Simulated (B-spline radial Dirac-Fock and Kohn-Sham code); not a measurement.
Method: Dirac-Fock orbitals of the configuration average with a finite nucleus. Computed with a B-spline atomic structure program.

Question: This computed X-ray form factor belongs to an atom or ion in its tabulated ground configuration. Which?

```tsv
sin θ/λ (Å⁻¹)	f₀
0.05	46.692
0.15	44.383
0.2	42.571
0.4	33.693
0.5	29.519
1.1	16.740
1.2	15.702
3.5	4.649
4	4.081
```

Answer: Cs⁸⁺, with 47 electrons in [Kr] 4d10 5s1. f₀ tends to the number of electrons as s goes to zero, which the first rows give only roughly, and the rate of fall reflects the nuclear charge, 55.

Question: This computed X-ray form factor belongs to an atom or ion in its tabulated ground configuration. Which?

```csv
sin θ/λ (Å⁻¹),f₀
0.15,9.990
0.25,9.971
0.7,9.775
0.9,9.632
1.8,8.634
3.5,5.983
4,5.225
5,3.922
6,2.955
```

Answer: Dy⁵⁶⁺, with 10 electrons in [He] 2s2 2p6. f₀ tends to the number of electrons as s goes to zero, which the first rows give only roughly, and the rate of fall reflects the nuclear charge, 66.

Question: This computed X-ray form factor belongs to an atom or ion in its tabulated ground configuration. Which?

```csv
sin θ/λ (Å⁻¹),f₀
0.05,8.999
0.1,8.998
0.15,8.995
0.2,8.991
0.45,8.954
1,8.778
1.1,8.732
1.2,8.683
4,6.220
```

Answer: Po⁷⁵⁺, with 9 electrons in [He] 2s2 2p5. f₀ tends to the number of electrons as s goes to zero, which the first rows give only roughly, and the rate of fall reflects the nuclear charge, 84.

Question: This computed X-ray form factor belongs to an atom or ion in its tabulated ground configuration. Which?

```
sin θ/λ (Å⁻¹)      f₀
         0.05  28.978
          0.3  28.235
          0.6  26.142
          0.8  24.242
            1  22.130
          1.4  17.813
          1.8  13.954
            2  12.311
            3   7.112
```

Answer: Er³⁹⁺, with 29 electrons in [Ar] 3d10 4s1. f₀ tends to the number of electrons as s goes to zero, which the first rows give only roughly, and the rate of fall reflects the nuclear charge, 68.

Question: This computed X-ray form factor belongs to an atom or ion in its tabulated ground configuration. Which?

```csv
sin θ/λ (Å⁻¹),f₀
0.2,12.764
0.5,9.103
0.7,7.395
1,5.740
1.1,5.269
1.2,4.817
1.6,3.265
2.5,1.626
5,0.825
```

Answer: Ti⁸⁺, with 14 electrons in [Ne] 3s2 3p2. f₀ tends to the number of electrons as s goes to zero, which the first rows give only roughly, and the rate of fall reflects the nuclear charge, 22.
